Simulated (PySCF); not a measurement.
H3Sn (SMILES [SnH3]), doublet, geometry from GFN2-xTB (such geometries of metal compounds can be far from the true shape) (the spin is typed, not shown lowest) (all electrons, no relativity); CASSCF(5,6)/STO-3G in PySCF.

A correct input:

Input for PySCF:
```python
from pyscf import gto, scf, mcscf
import numpy

mol = gto.Mole()
mol.atom = '''
    Sn    0.04063977    0.00642653   -0.01986489
    H     0.05516280   -0.53954191    1.68972385
    H    -1.04625052    1.43149733    0.07409687
    H    -1.04090098   -1.21328174   -0.77057620
'''
mol.basis = 'sto-3g'
mol.spin = 1
mol.verbose = 3
mol.build()

mf = scf.ROHF(mol)
mf.kernel()
mc = mcscf.CASSCF(mf, 6, 5)
mc.fix_spin_(ss=0.75)
mc.kernel()
occ = numpy.linalg.eigvalsh(mc.fcisolver.make_rdm1(mc.ci, mc.ncas, mc.nelecas))[::-1]
ss = mc.fcisolver.spin_square(mc.ci, mc.ncas, mc.nelecas)[0]
print('natural occupations', occ.round(4), ' <S^2>', round(ss, 4))
```

It converges to -5965.00323 Eh.

Edit:
```diff
 mf.kernel()
-mc = mcscf.CASSCF(mf, 6, 5)
+mc = mcscf.CASSCF(mf, 31, 5)
 mc.fix_spin_(ss=0.75)
```

Q: What happens when this is run?

A: The active space reaches past the basis. The run stops with an error: `AssertionError`.

Edit:
```diff
 mc.fix_spin_(ss=0.75)
+mc.max_cycle_macro = 1
 mc.kernel()
```

Q: Predict the outcome of the edited job.

A: max_cycle_macro is too small. The run doesn't converge: `natural occupations [1.9669 1.9669 0.9996 0.023  0.023  0.0205]  <S^2> 0.75`.
